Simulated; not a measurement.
One change: `O=CC(Cl)O[SiH3]` becomes `OC(Cl)O[SiH3]`.

PBE0-D4/def2-TZVP geometries, multiplicity 1. Each molecule was computed in one conformer, which needn't be the lowest.

| property | `O=CC(Cl)O[SiH3]` |
| --- | --- |
| LUMO energy (PBE/def2-TZVPP) / eV | -2.68 |
| size of the dipole moment (B3LYP/def2-TZVPP) / D | 2.59 |
| zero-point energy (PBE0-D4/def2-TZVP) / kJ/mol | 177.2 |
| HOMO–LUMO gap (ωB97M-V/def2-TZVPP) / eV | 11.09 |
| ideal-gas entropy at 298 K and 1 bar (rigid rotor, harmonic PBE0-D4/def2-TZVP) / J/(mol·K) | 376 |
| HOMO–LUMO gap (PBE0/def2-TZVPP) / eV | 6.42 |

(1) What does the change do to each property? (An estimate is asked.)

Results:

(1) The program gave:
```
                                                                                  property  `OC(Cl)O[SiH3]`  shift
                                                         LUMO energy (PBE/def2-TZVPP) / eV            -0.83   1.85
                                          size of the dipole moment (B3LYP/def2-TZVPP) / D             1.71  -0.88
                                            zero-point energy (PBE0-D4/def2-TZVP) / kJ/mol            166.4  -10.8
                                                   HOMO–LUMO gap (ωB97M-V/def2-TZVPP) / eV            12.69   1.60
ideal-gas entropy at 298 K and 1 bar (rigid rotor, harmonic PBE0-D4/def2-TZVP) / J/(mol·K)              353    -23
                                                      HOMO–LUMO gap (PBE0/def2-TZVPP) / eV             8.67   2.25
```

With PBE0 the HOMO falls by 0.70 eV and the LUMO rises by 1.55 eV, so the gap widens by about 2.25 eV. PBE moves the HOMO by -0.74 eV and ωB97M-V by -0.68 eV. The zero-point energy changes by -10.8 kJ/mol with -3 modes. Dipoles are sizes alone; their direction can turn. Modes under 60 cm⁻¹, often nearly free rotors, make the harmonic entropy too high.

Positive LUMOs are unbound, so they and the gaps depend on the basis.

B3LYP here is the variant with VWN-RPA as its local correlation; programs differ in this.

Wall-clock times of runs on species here (10 to 11 atoms): PBE0-D4/def2-TZVPP single point (2 runs), 3 to 4.2 s each; B97M-V/def2-TZVPP single point (2 runs), 9.5 to 11 s each; wB97M-V/def2-TZVPP single point (2 runs), 11 to 16 s each; PBE0-D4/def2-TZVP relaxation (2 runs), 63 to 67 s each; PBE0-D4/def2-TZVP vibrational analysis (2 runs), 2.3 to 3.7 min each. They ran on 4 threads of Arm Neoverse V1. The hosts were shared with other jobs. The program was a development build.
